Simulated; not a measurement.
A set of 12 reactions (ligand exchange), with CCSD(T)/CBS values in kJ/mol:

```csv
reaction,ΔE
`C=C([SiH3])NC` + `NC(O)(O)F` → `OC(O)(F)N[SiH3]` + `C=CNC`,-48.1
`[OH][Al]([SH])[O][SiH3]` + `OBOCF` → `FCOBO[SiH3]` + `[OH][Al]([OH])[SH]`,24.4
`N[BH][Al]([Cl])[Cl]` + `PS` → `NBPS` + `[Cl][AlH][Cl]`,-18.5
`[F][GeH]([F])[O][SiH3]` + H₂Se → `[F][GeH]([F])[SeH]` + `O[SiH3]`,4.4
`[SiH3][AlH][GeH3]` + `NN` → `NN[SiH3]` + `[AlH2][GeH3]`,-29.0
`F[SiH2][CH2][AlH2]` + `BN` → `B[NH][AlH2]` + `C[SiH2]F`,-68.8
`CN([SiH3])[SiH](O)O` + H–F → `O[SiH](O)F` + `CN[SiH3]`,-82.4
`N[SiH2][SiH2]Cl` + `N[Si](O)(Cl)Cl` → `N[SiH2]O[Si](N)(Cl)Cl` + `[SiH3]Cl`,-137.3
`[NH2][AlH][NH2]` + `BO` → `B[O][AlH][NH2]` + NH₃,-49.8
`BN(CC)[SiH2]Cl` + CH₃OH → `CO[SiH2]Cl` + `BNCC`,-56.5
`COC(N)[SiH3]` + `O[CH2][ZnH]` → `[SiH3]O[CH2][ZnH]` + `COCN`,-126.1
`BC(C)=S` + `N[SiH](F)F` → `BN[SiH](F)F` + `CC=S`,-95.0
```

Gas-phase electronic energies from the program, PBE0-D4/def2-TZVP geometries. CBS: MP2 limit from def2 TZ/QZ plus the TZ coupled-cluster correction, frozen cores. This one scheme is used for every species. Functionals use def2-TZVPP. B3LYP here is the variant with VWN-RPA as its local correlation; programs differ in this. For Ge, Se outer-core shells are correlated without core-valence functions, which leaves a few kJ/mol of doubt a bond. Scalar relativity is left out up to krypton. Each species was taken in one conformer, which may not be the lowest. Close contacts that the SMILES don't draw, and that count in the energies: S···B 2.13 Å in `BC(C)=S`.

Question: Give the mean, mean absolute and largest difference (level minus CCSD(T)/CBS, kJ/mol) for: PBE-D4, B3LYP-D4, ωB97M-V, B2PLYP, PBE, r2SCAN, HF/def2-TZVPP, MP2/def2-TZVPP, SCS-MP2/def2-TZVPP, CCSD/def2-TZVPP, HF/def2-QZVPP, MP2/def2-QZVPP, HF/CBS(def2), CCSD/CBS(def2). (Estimate.)

Answer: the program gave:
| level | mean | mean absolute | largest |
| --- | --- | --- | --- |
| PBE-D4 | 8.0 | 10.8 | 26.2 |
| B3LYP-D4 | -1.3 | 2.3 | -5.4 |
| ωB97M-V | -1.0 | 2.6 | -8.3 |
| B2PLYP | -3.5 | 4.1 | -14.4 |
| PBE | 6.5 | 12.1 | 29.2 |
| r2SCAN | 0.8 | 5.1 | 18.0 |
| HF/def2-TZVPP | -13.1 | 16.8 | -33.0 |
| MP2/def2-TZVPP | -1.7 | 3.5 | -8.9 |
| SCS-MP2/def2-TZVPP | -4.0 | 5.5 | -11.1 |
| CCSD/def2-TZVPP | -1.8 | 3.8 | -8.6 |
| HF/def2-QZVPP | -13.7 | 17.7 | -34.3 |
| MP2/def2-QZVPP | -2.0 | 3.4 | -10.0 |
| HF/CBS(def2) | -13.8 | 17.9 | -34.4 |
| CCSD/CBS(def2) | -2.0 | 2.5 | -5.9 |

The largest T1 diagnostic in the set is 0.019, for `BC(C)=S` (customary mark 0.02).

CCSD(T)/CBS is a level of theory with its own doubt, and the functionals carry their triple-zeta basis error, so these figures describe this set and don't rank the functionals.

Wall-clock times of runs on species here (2 to 15 atoms): PBE-D4/def2-TZVPP single point (48 runs), 0.2 to 12 s each on 2 to 4 threads, plus one NVIDIA H100 GPU for 3 of the runs; B97M-V/def2-TZVPP single point (40 runs), 0.45 to 26 s each on 2 to 4 threads; CCSD(T)/def2-QZVPP single point (16 runs), 0.75 s to 8.8 min each on 2 to 4 threads, plus one NVIDIA H100 GPU for 5 of the runs; PBE0-D4/def2-TZVP vibrational analysis (38 runs), 1.2 s to 7.1 min each on 2 to 4 threads. They ran on various AMD EPYC, Arm Neoverse and Intel Xeon processors (where recorded). Some hosts and some GPUs were shared with other jobs. The program was a development build.
